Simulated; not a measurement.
Reactions of BClFH2N, SMILES `NB(F)Cl`.

Program: an electronic-structure code. Geometries: PBE0-D4/def2-TZVP. ΔE: electronic, gas phase. CCSD(T)/CBS is the MP2 limit (def2-TZVPP, def2-QZVPP) plus CCSD(T) − MP2 in def2-TZVPP, frozen cores. This one scheme is used for every species, atoms too. DFT in def2-TZVPP. B3LYP here is the variant with VWN-RPA as its local correlation; programs differ in this. Open shells (•) are unrestricted, without spin–orbit coupling. Spin–orbit coupling would lower the free atoms: a little for Cl. Bonds to Br, Se, Zn are less sure, by a few kJ/mol each and by 10 to 20 or more in all where they break to atoms, as the def2 sets lack core-valence functions. Scalar relativity is left out up to krypton. Each species was taken in one conformer, which may not be the lowest.

```
                                             reaction  CCSD(T)/CBS(def2) (kcal/mol)
                `NB(F)Cl` + `C=N` → `C=NB(F)Cl` + NH₃                          11.7
                   `NB(F)Cl` + HBr → `FB(Cl)Br` + NH₃                          12.4
                  `NB(F)Cl` + CH₃OH → `COB(N)F` + HCl                          -9.2
`NB(F)Cl` + `O[CH2][ZnH]` → `NB(O)F` + `Cl[CH2][ZnH]`                         -20.5
                   `NB(F)Cl` + HCl → `NB(Cl)Cl` + H–F                          11.4
                   `NB(F)Cl` + HBr → `NB(Cl)Br` + H–F                          12.8
                    `NB(F)Cl` + NH₃ → `NB(N)Cl` + H–F                             ?
                           `NB(F)Cl` → `N[B]F`• + Cl•                         126.0
                 `NB(F)Cl` + CH₃OH → `NB(Cl)CO` + H–F                             ?
               `NB(F)Cl` + H₂Se → `FB(Cl)[SeH]` + NH₃                             ?
```

Fill in the missing values. (Estimate.)

The program gave: `NB(F)Cl` + NH₃ → `NB(N)Cl` + H–F: +9.1 kcal/mol; `NB(F)Cl` + CH₃OH → `NB(Cl)CO` + H–F: +28.5 kcal/mol; `NB(F)Cl` + H₂Se → `FB(Cl)[SeH]` + NH₃: +14.1 kcal/mol.

Largest T1 diagnostic: 0.014, for `O[CH2][ZnH]`.

Wall times of runs on species here (2 to 10 atoms): PBE0-D4/def2-TZVPP single point (20 runs), 0.15 to 4.3 s each on 2 to 4 threads; CCSD(T)/def2-QZVPP single point (10 runs), 0.75 to 87 s each on 2 threads, plus one NVIDIA H100 GPU for 3 of the runs; MP2/def2-QZVPP single point (8 runs), 7 to 21 s each on 2 to 4 threads; PBE0-D4/def2-TZVP vibrational analysis (18 runs), 1.2 to 99 s each on 2 to 4 threads. They ran on various AMD EPYC and Arm Neoverse processors (where recorded). Some hosts and some GPUs were shared with other jobs. The program was a development build.
